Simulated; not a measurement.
One change: `C#[C][GeH2][GaH][NH2]` becomes `C#[C][GeH2][SiH3]`.

PBE0-D4/def2-TZVP geometries, multiplicity 1. Each molecule was computed in one conformer, which needn't be the lowest.

Scalar relativity is left out up to krypton.

| property | `C#[C][GeH2][GaH][NH2]` |
| --- | --- |
| HOMO energy (PBE/def2-TZVPP) / eV | -6.24 |
| size of the dipole moment (ωB97M-V/def2-TZVPP) / D | 1.47 |
| HOMO–LUMO gap (B3LYP/def2-TZVPP) / eV | 5.70 |
| size of the dipole moment (B3LYP/def2-TZVPP) / D | 1.56 |
| HOMO–LUMO gap (PBE/def2-TZVPP) / eV | 4.29 |
| HOMO–LUMO gap (ωB97M-V/def2-TZVPP) / eV | 9.91 |

Problem. Give the same properties after the change, and the shifts. (Best estimate.)

Solution. The program gave:
```tsv
property	`C#[C][GeH2][SiH3]`	shift
HOMO energy (PBE/def2-TZVPP) / eV	-6.68	-0.44
size of the dipole moment (ωB97M-V/def2-TZVPP) / D	0.33	-1.14
HOMO–LUMO gap (B3LYP/def2-TZVPP) / eV	7.35	1.65
size of the dipole moment (B3LYP/def2-TZVPP) / D	0.34	-1.22
HOMO–LUMO gap (PBE/def2-TZVPP) / eV	5.76	1.47
HOMO–LUMO gap (ωB97M-V/def2-TZVPP) / eV	11.67	1.76
```

With PBE0 the HOMO falls by 0.46 eV and the LUMO rises by 1.17 eV, so the gap widens by about 1.63 eV. PBE moves the HOMO by -0.44 eV and ωB97M-V by -0.51 eV. Dipoles are sizes alone; their direction can turn.

B3LYP here is the variant with VWN-RPA as its local correlation; programs differ in this.

Positive LUMOs are unbound, so they and the gaps depend on the basis.

Wall-clock times of runs on species here (10 to 11 atoms): PBE0-D4/def2-TZVPP single point (2 runs), 2.5 to 2.9 s each on 2 to 4 threads, plus one NVIDIA H100 GPU for one of the runs; PBE0-D4/def2-TZVP relaxation (2 runs), 17 to 31 s each on 2 to 4 threads, plus one NVIDIA H100 GPU for one of the runs. They ran on AMD EPYC 7R13 or Arm Neoverse V1. The hosts and some GPUs were shared, and the program was a development build.
